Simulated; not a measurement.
Values are calculated unless marked as measured or tabulated.
All-electron atom: S in [Ne] 3s2 3p4.

Level of theory: scalar-relativistic Kohn-Sham, BLYP, spin-unpolarised, spherical densities, point nucleus (a radial shooting solver on a logarithmic mesh with Libxc functionals).

Energy parts (hartree):
part                      energy
total                 -399.23119
kinetic                400.78352
electron-nucleus      -951.68675
Hartree                177.32446
exchange-correlation   -25.65242

Orbitals (lengths in bohr, moments of r in powers of bohr; <r^-3> diverges for s and p1/2; r(max) is where P^2 peaks):
orbital	occ.	eigenvalue (hartree)	<r^-3>	r(max)	<r^2>
1s	2	-88.47028	-	0.06329	0.01263
2s	2	-7.77493	-	0.3883	0.2737
2p	6	-5.75396	81.51	0.3254	0.2452
3s	2	-0.62889	-	1.405	3.333
3p	4	-0.25229	5.537	1.596	5.234

The highest occupied level is 3p at -6.865 eV. The density falls to 0.001 e/bohr^3 at r = 4.10 bohr. For comparison, the ionisation energy in NIST's Atomic Spectra Database is 10.360 eV (measured). In exact Kohn-Sham theory the highest level is minus the ionisation energy, but local and semilocal functionals leave it too shallow, through self-interaction and a potential that decays too fast; potentials with the right tail come closer. Summed over all electrons, <r^2> = 29.65 bohr^2, which gives a Langevin (diamagnetic) susceptibility term of -23.5 x 10^-6 cm^3/mol.

Beside tabulated values, note that spin-unpolarised runs miss the spin-polarisation part of the exchange energy of open shells.

Timing: the calculation behind this took 0.08 s of wall time on one thread (processor not recorded).
